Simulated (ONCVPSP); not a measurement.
# Which change was made? (Fr, ONCV)

ONCVPSP 4.0.1 input, shortened (lines: element, Z, core and valence counts, functional; n l f; lmax; l rc ep ncon nbas qcut; lloc lpopt rc5 dvloc0; l nproj debl; icmod fcfact rcfact), PBE, scalar-relativistic:

```
  Fr 87.00   14    3        4      upf
    1    0    2.00
    2    0    2.00
    2    1    6.00
    3    0    2.00
    3    1    6.00
    3    2   10.00
    4    0    2.00
    4    1    6.00
    4    2   10.00
    4    3   14.00
    5    0    2.00
    5    1    6.00
    5    2   10.00
    6    0    2.00
    6    1    6.00
    7    0    0.75
    7    1    0.25
    3
    0    4.00    0.00    4    8    1.50
    1    3.80    0.00    4    7    4.10
    2    4.00    0.05    4    9    2.00
    3    3.80    0.20    5   10    3.00
    3    5    3.80    0.00
    0    2    3.40
    1    2    3.20
    2    3    1.70
    3    0    2.00
    3    2.50    1.80
```

Cutoffs, loose and tight: the cutoffs (Ha) at which the residual kinetic energy of the hardest occupied pseudo-wave falls to 1 and 0.1 mHa per electron. They do not see the model core or the augmentation charge, which bear on the density cutoff. Test errors are all-electron minus pseudo excitation energies from the reference, over the configurations 6p6 7s1 7p0; 6p6 7s0 7p0; 6p6 7s0.5 7p0; 6p6 7s0 7p1; variants that change the core or the reference have their own tests.

The base gives: outcome: generated; cutoff, loose: 3.4 Ha; cutoff, tight: 4.3 Ha; bound ghosts: s, p; GHOST(+) flags above zero: s, d; largest test error (meV): -22.

After one change the result is: outcome: generated; cutoff, loose: 3.4 Ha; cutoff, tight: 4.3 Ha; bound ghosts: s, p; GHOST(+) flags above zero: s, d; largest test error (meV): -10. Which change was it?
A. fully relativistic
B. core correction Teter function, fcfact 3, rcfact 1.65
C. reference 6p6 7s1; wave 6p+7p: rc 3.80 bohr, ncon 4, nbas 7, qcut 4.1 1/bohr, 2 projectors becomes 6p: rc 3.80 bohr, ncon 4, nbas 7, qcut 4.1 1/bohr, 2 projectors, debl 3.2 Ha

B. The others give: fully relativistic → outcome: generated; cutoff, loose: 4.2 Ha; cutoff, tight: 5.2 Ha; bound ghosts: s, p3/2, p1/2; GHOST(+) flags above zero: s, d5/2; largest test error (meV): -23 | reference 6p6 7s1; wave 6p+7p: rc 3.80 bohr, ncon 4, nbas 7, qcut 4.1 1/bohr, 2 projectors becomes 6p: rc 3.80 bohr, ncon 4, nbas 7, qcut 4.1 1/bohr, 2 projectors, debl 3.2 Ha → outcome: generated; cutoff, loose: 3.4 Ha; cutoff, tight: 4.3 Ha; bound ghosts: s; GHOST(+) flags above zero: s, p; largest test error (meV): -193.

Time and hardware: 4 timed runs behind this needed 10 to 15 s of wall time each, on one thread (processor not recorded).
